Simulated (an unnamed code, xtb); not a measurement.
**C4H7F3Si: 11 structures ranked**

11 gas-phase structures of C4H7F3Si, from a drawn sample of its isomers (lower ones may exist). Each was relaxed with GFN2-xTB; where two conformers were screened, the lower at r2SCAN-D4/def2-SVP is listed:

A. `C[SiH2]/C=C\C(F)(F)F`, a singlet
B. `C/C([SiH3])=C/C(F)(F)F`, a singlet
C. `FC(F)(F)[C@@H]1C[C@H]1[SiH3]`, a singlet
D. `FC(F)(F)/C=C\C[SiH3]`, a singlet
E. `FC(F)(F)[C@@H]1CC[SiH2]1`, a singlet
F. `C=C[SiH2]CC(F)(F)F`, a singlet
G. `C=C(C[SiH3])C(F)(F)F`, a singlet
H. `FC(F)(F)[C@@H]1C[C@@H]1[SiH3]`, a singlet
I. `FC(F)[C@@]1(F)C[C@@H]1[SiH3]`, a singlet
J. `FC(F)(F)C1([SiH3])CC1`, a singlet
K. `C=C([SiH3])CC(F)(F)F`, a singlet

Q: Estimate their order in r2SCAN-D4/def2-SVP energy at these geometries, lowest first.

A: Calculated order at r2SCAN-D4/def2-SVP: E (0.0), F (1.4), A (2.0), G (7.0), C (7.3), K (7.3), J (7.4), D (7.5), B (7.9), H (9.2), I (26.2) kcal/mol. Less than 1 kcal/mol parts F and A; G and C; C and K; K and J; J and D; D and B, so the order within those pairs means little. CCSD(T)/def2-SVP + ΔMP2/def2-TZVPP after further relaxation puts F lowest instead.

Energies above the lowest of each column, in kcal/mol; the last columns are at B3LYP-D3(BJ)/def2-SVP geometries and were run for some of them only (a dash: not run or not comparable):

```
structure  GFN2-xTB  HF/STO-3G  r2SCAN-D4/def2-SVP  B3LYP-D3(BJ)/def2-SVP  CCSD(T)/def2-SVP + ΔMP2/def2-TZVPP
        E       0.0        0.0                 0.0                    0.6                                 1.1
        F      15.4       18.6                 1.4                    0.0                                 0.0
        A      16.7       16.5                 2.0                    0.1                                 1.3
        G       7.8       26.0                 7.0                    5.0                                 7.9
        C       3.6       18.6                 7.3                    9.5                                   –
        K       9.4       26.0                 7.3                    5.1                                 6.8
        J       0.1       19.9                 7.4                      –                                   –
        D       7.9       25.9                 7.5                      –                                   –
        B       7.4       24.3                 7.9                      –                                   –
        H       4.0       20.9                 9.2                      –                                   –
        I      11.6       33.0                26.2                      –                                   –
```

CCSD(T)/def2-SVP + ΔMP2/def2-TZVPP puts F lowest of those it was run on; GFN2-xTB picks E, HF/STO-3G picks E, r2SCAN-D4/def2-SVP picks E. CCSD(T)/def2-SVP + ΔMP2/def2-TZVPP orders those it was run on as F (0.0), E (1.1), A (1.3), K (6.8), G (7.9) kcal/mol. Less than 1 kcal/mol parts E and A, so the order within that pair means little. Flexible structures stand in one conformer each, not always the lowest. A keeps a small imaginary mode. Frequencies (GFN2-xTB) were run for A, E, F, G, K alone. The ΔMP2 step shifts differences by up to 3.4 kcal/mol, which makes them less sure. ΔMP2 is the change of the MP2 energy from the smaller to the larger basis.

Over these structures GFN2-xTB departs from r2SCAN-D4/def2-SVP by 5.7 kcal/mol on average once a common shift is removed. The r2SCAN-D4/def2-SVP energy: about 2.3 s on a shared host (unnamed code, xtb 6.7.1).

Hardware used for the timed runs behind this: 4 threads of Arm Neoverse V1. The machines were shared, and the unnamed code was a development build.
